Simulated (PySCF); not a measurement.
**A survey of ²⁹Si NMR shifts**

PySCF calculation with shielding tensors at PBE0/pcSseg-1 (GIAO) and coordinates at the GFN2-xTB level; one conformer, no solvent model, fast rotation and ring inversion assumed for equivalent nuclei, relativity neglected.

Shieldings were converted by a linear fit to measured shifts: ²⁹Si (scatter 8.9 ppm rms, 25.8 ppm with the 6 outliers that the fit left out vs TMS, solution or neat liquid). A few per cent of atoms miss by over 2 rms, more outside the fitted compound classes.

Q: Give the ²⁹Si shifts of `O=C[SiH2]N([SiH3])[SiH3]`, `CSCS[SiH2]O[SiH3]`, `O=[P@@]1(N([SiH3])[SiH3])C=CCC1`, `CC[C@@H]1[SiH2]O[SiH2]C1=O`, `C/C=C(\Cl)C(C)(C)[SiH3]`, `O=C([SiH2]O[SiH3])C1CC1`.

A: 
| compound | environment | δ (ppm) |
| --- | --- | --- |
| [O:1]=[CH:2][SiH2:3][N:4]([SiH3:5])[SiH3:6] | Si5/6: silicon bonded to N, 3 H (×2) | -47.8 |
| [O:1]=[CH:2][SiH2:3][N:4]([SiH3:5])[SiH3:6] | Si3: silicon bonded to C, N, 2 H | -49.3 |
| [CH3:1][S:2][CH2:3][S:4][SiH2:5][O:6][SiH3:7] | Si5: silicon bonded to O, S, 2 H | -24.0 |
| [CH3:1][S:2][CH2:3][S:4][SiH2:5][O:6][SiH3:7] | Si7: silicon bonded to O, 3 H | -40.2 |
| O=[P@@]1(N([SiH3])[SiH3])C=CCC1 | silicon bonded to N, 3 H (×2) | -50.5 |
| [CH3:1][CH2:2][C@@H:3]1[SiH2:4][O:5][SiH2:6][C:7]1=[O:8] | Si4: silicon bonded to C, O, 2 H, in a 5-membered ring | -11.7 |
| [CH3:1][CH2:2][C@@H:3]1[SiH2:4][O:5][SiH2:6][C:7]1=[O:8] | Si6: silicon bonded to C, O, 2 H, in a 5-membered ring | -42.5 |
| C/C=C(\Cl)C(C)(C)[SiH3] | silicon bonded to C, 3 H | -46.8 |
| [O:1]=[C:2]([SiH2:3][O:4][SiH3:5])[CH:6]1[CH2:7][CH2:8]1 | Si5: silicon bonded to O, 3 H | -37.1 |
| [O:1]=[C:2]([SiH2:3][O:4][SiH3:5])[CH:6]1[CH2:7][CH2:8]1 | Si3: silicon bonded to C, O, 2 H | -49.5 |

Cost: 6 timed runs behind this (PBE0/pcSseg-1 NMR shielding; inputs of 15 to 21 atoms) took 36 s to 2.6 min of wall time each (median 50 s), on one thread of various Arm Neoverse and Intel Xeon processors. The hosts were shared with other jobs.
